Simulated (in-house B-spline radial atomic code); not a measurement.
# Response and correlation of the livermorium ion Lv⁴⁺

Closed shell [Rn] 5f14 6d10 7s2. Computed with a B-spline radial code for spherical atoms: Dirac-Hartree-Fock, relativistic RPA (time-dependent Dirac-Hartree-Fock) for the response and second-order many-body perturbation theory for correlation, no-pair Dirac-Coulomb Hamiltonian, finite nucleus.

The configuration is carried over from the isoelectronic series.

Command:
```bash
python run_mb.py task.json out
```
Settings (nuclear radius in fm, box in bohr, cutoff in hartree):
```
basis_form          2
Z                   116
core_configuration  [Rn] 5f14 6d10 7s2
rms_radius          6.12259
mass_number         293
speed_of_light      137.036
box_radius          12.418
lmax                7
intervals           62
virtual_cutoff      336400.0
```

Cost of the run: 53 s on 1 thread of Arm Neoverse N1, with other jobs on the host.

```json
{"multipole (bohr³, bohr⁵, bohr⁷)": "dipole", "uncoupled": "10.064", "coupled RPA": "7.9156"}
{"multipole (bohr³, bohr⁵, bohr⁷)": "quadrupole", "uncoupled": "13.536", "coupled RPA": "15.564"}
{"multipole (bohr³, bohr⁵, bohr⁷)": "octupole", "uncoupled": "89.552", "coupled RPA": "?"}
```

(1) What is the coupled octupole polarisability?

(2) Which subshells carry the dipole polarisability?

(3) What does the dipole shielding factor come to?

Dipole polarisability at imaginary frequency:

```
u (Eh)  α(iu) (bohr³)
     0          7.916
 0.559          6.004
  1.68          3.005
  3.35          1.416
  5.59         0.7197
  11.2         0.2592
  22.4        0.08211
  55.9        0.01578
```

(4) What dispersion coefficients follow for two such ions (the dispersion part alone)?

Lowest J = 1 odd-parity excitations:

```
energy (eV)  oscillator strength  leading channel  weight
      10.18                 0.15     7s1/2 → p1/2   0.972
     22.122                0.141     6d3/2 → p1/2   0.502
     22.895                 1.43     6d3/2 → p1/2   0.453
     28.123                 1.12     6d5/2 → p3/2   0.936
      33.27                0.135     6d3/2 → p3/2   0.973
     37.096               0.0583     7s1/2 → p1/2   0.989
     40.318             0.000858     7s1/2 → p3/2   0.969
     41.589               0.0377     6d5/2 → f5/2   0.796
```

For an outer ns² shell RPA puts the lowest triplet far too low, and second order misses the ns²-np² near-degeneracy.

Second-order correlation energy by the highest angular momentum of the excited pair (hartree): s -0.06984, p -0.4659, d -0.9831, f -2.114, g -3.039, h -1.039, i -0.4788, k -0.24.

(5) What is the second-order correlation energy at the partial-wave limit?

Results:

(1) 113.64 atomic units, +27 % against the uncoupled value.

(2) 7s1/2 58.9 %, 6d5/2 24.7 %, 6d3/2 16.6 %.

(3) The dipole shielding factor is 0.943, against the exact N/Z = 112/116 = 0.966 of the non-relativistic theorem.

(4) C6 = (3/π)∫α(iu)²du = 58.33 hartree·bohr⁶ and C8 = 690.2 hartree·bohr⁸.

(5) The listed waves sum to -8.4299 hartree; extrapolating the increments as (l + 1/2)⁻⁴ gives -8.9205 hartree, -2.17 eV per electron.
